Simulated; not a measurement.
Polarisabilities and homonuclear dispersion coefficients (atomic units). Method: scalar-relativistic Kohn-Sham, LB94 model potential, spin-polarised, spherical densities, finite nucleus; open shells are filled with parallel spins first (spin-orbit coupling, left out, can overturn this in heavy ions); Fermi nuclear charge, rms radius of each element as measured or else 0.836 A^(1/3) + 0.57 fm; computed with a radial shooting solver on a logarithmic mesh with Libxc functionals. Response by self-consistent Sternheimer equations with the Hartree and adiabatic LDA kernel, the relativistic mass of each level held fixed and spin-orbit coupling left out. For heavy and open-shell atoms this level of theory can miss by tens of per cent. "Uncoupled" leaves out the induced potential. Quadrupole and octupole values are given only where no p, d or f shell is open.

Cm2+: configuration [Rn] 5f8; alpha1 (bohr^3) 12.20; alpha1, uncoupled 30.70; C6 87.62
Sn+: configuration [Kr] 4d10 5s2 5p1; alpha1 (bohr^3) 22.61; alpha1, uncoupled 38.12; C6 165.1
Cu3+: configuration [Ar] 3d8; alpha1 (bohr^3) 1.561; alpha1, uncoupled 1.928; C6 3.643
Pb3+: configuration [Xe] 4f14 5d10 6s1; alpha1 (bohr^3) 7.791; alpha1, uncoupled 13.37; alpha2 (bohr^5) 21.19; alpha3 (bohr^7) 120.8; C6 44.30; C8 640.3
Ge3+: configuration [Ar] 3d10 4s1; alpha1 (bohr^3) 5.144; alpha1, uncoupled 6.886; alpha2 (bohr^5) 9.400; alpha3 (bohr^7) 37.66; C6 12.00; C8 140.4
V2+: configuration [Ar] 3d3; alpha1 (bohr^3) 4.286; alpha1, uncoupled 5.388; C6 13.08
Am3+: configuration [Rn] 5f6; alpha1 (bohr^3) 8.894; alpha1, uncoupled 18.96
Pd+: configuration [Kr] 4d9; alpha1 (bohr^3) 10.63; alpha1, uncoupled 16.82; C6 64.88
Cs: configuration [Xe] 6s1; alpha1 (bohr^3) 237.0; alpha1, uncoupled 290.0; alpha2 (bohr^5) 8054; alpha3 (bohr^7) 181500; C6 3313; C8 498900; recommended alpha1 400.9 +/- 0.7
Np: configuration [Rn] 5f4 6d1 7s2; alpha1 (bohr^3) 108.1; alpha1, uncoupled 204.8; recommended alpha1 151 +/- 20

Recommended values: Schwerdtfeger and Nagle, table of static dipole polarisabilities (2023 update), measured or computed.

Run times: 10 timed runs behind this needed 0.69 to 2.7 s of wall time each (median 1.6 s), on one thread (processor not recorded).
